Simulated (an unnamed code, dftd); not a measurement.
System: BNH₃, charge 0, doublet. BNH3 (SMILES N[BH], doublet).
B3LYP-D3(BJ)/def2-TZVP minimum from the unnamed code:
```xyz
5

B     -0.8557    -0.0049    -0.0224
N      0.5158    -0.1008     0.0086
H     -1.4780     1.0104     0.0090
H      1.1355     0.6983     0.0620
H      1.0102    -0.9785    -0.0196
```
Charge 0, spin multiplicity 2.

Property: enthalpy of formation at 298 K (by atomisation, with harmonic B3LYP-D3(BJ) thermal terms and the atoms' measured values of the G2/97 table; no spin-orbit terms), in kJ/mol. Open shells are spin-unrestricted; no spin-orbit coupling. Cores are frozen in correlated methods. Rows without X2C or -DK are non-relativistic. CBS(X,Y): correlation extrapolated as X^-3, Hartree-Fock from the larger set. A bracket is a step between two methods taken in the basis named. The functionals are non-relativistic, so their misses hold any scalar relativity. '+ core + X2C': CCSD(T) terms for core correlation (cc-pwCVTZ) and scalar relativity (cc-pVTZ-DK). For partners of very few electrons the exact lower level stands in for a higher one.

```json
[
 {"level": "PBE-D3(BJ)/def2-TZVPD", "program": "unnamed code + dftd3", "enthalpy of formation at 298 K (kJ/mol)": "93.5", "difference against the last row": "-53.0"},
 {"level": "r2SCAN-D4/def2-TZVPD", "program": "unnamed code + dftd4", "enthalpy of formation at 298 K (kJ/mol)": "126.0", "difference against the last row": "-20.5"},
 {"level": "PBE0-D3(BJ)/def2-TZVPD", "program": "unnamed code + dftd3", "enthalpy of formation at 298 K (kJ/mol)": "128.1", "difference against the last row": "-18.4"},
 {"level": "PBE0-D4/def2-TZVPD", "program": "unnamed code + dftd4", "enthalpy of formation at 298 K (kJ/mol)": "128.9", "difference against the last row": "-17.6"},
 {"level": "r2SCANh/def2-TZVPD", "program": "unnamed code", "enthalpy of formation at 298 K (kJ/mol)": "137.8", "difference against the last row": "-8.7"},
 {"level": "wB97X-V/def2-TZVPD", "program": "unnamed code", "enthalpy of formation at 298 K (kJ/mol)": "139.9", "difference against the last row": "-6.6"},
 {"level": "wB97M-V/def2-TZVPD", "program": "unnamed code", "enthalpy of formation at 298 K (kJ/mol)": "135.8", "difference against the last row": "-10.7"},
 {"level": "MP2/CBS(cc-pVTZ,cc-pVQZ)", "program": "unnamed code", "enthalpy of formation at 298 K (kJ/mol)": "129.0", "difference against the last row": "-17.5"},
 {"level": "CCSD(T)/cc-pVTZ", "program": "unnamed code", "enthalpy of formation at 298 K (kJ/mol)": "199.5", "difference against the last row": "53.0"},
 {"level": "CCSD(T)/CBS(cc-pVTZ,cc-pVQZ)", "program": "unnamed code", "enthalpy of formation at 298 K (kJ/mol)": "153.2", "difference against the last row": "6.7"},
 {"level": "CCSD(T)/CBS(cc-pVTZ,cc-pVQZ) + core + X2C", "program": "unnamed code", "enthalpy of formation at 298 K (kJ/mol)": "147.0", "difference against the last row": "0.5"},
 {"level": "CCSDT(Q)/cc-pVDZ", "program": "unnamed code", "enthalpy of formation at 298 K (kJ/mol)": "296.0", "difference against the last row": "149.5"},
 {"level": "CCSDT(Q)/cc-pVTZ", "program": "unnamed code", "enthalpy of formation at 298 K (kJ/mol)": "198.8", "difference against the last row": "52.3"},
 {"level": "CCSDTQ/cc-pVDZ", "program": "unnamed code", "enthalpy of formation at 298 K (kJ/mol)": "296.1", "difference against the last row": "149.6"},
 {"level": "CCSD(T)/CBS(cc-pVTZ,cc-pVQZ) + [CCSDT(Q) - CCSD(T)]/cc-pVDZ + core + X2C", "program": "unnamed code", "enthalpy of formation at 298 K (kJ/mol)": "145.3", "difference against the last row": "-1.2"},
 {"level": "CCSD(T)/CBS(cc-pVTZ,cc-pVQZ) + [CCSDT(Q) - CCSD(T)]/cc-pVTZ + [CCSDTQ - CCSDT(Q)]/cc-pVDZ + core + X2C", "program": "unnamed code", "enthalpy of formation at 298 K (kJ/mol)": "146.5", "difference against the last row": "0.0"}
]
```
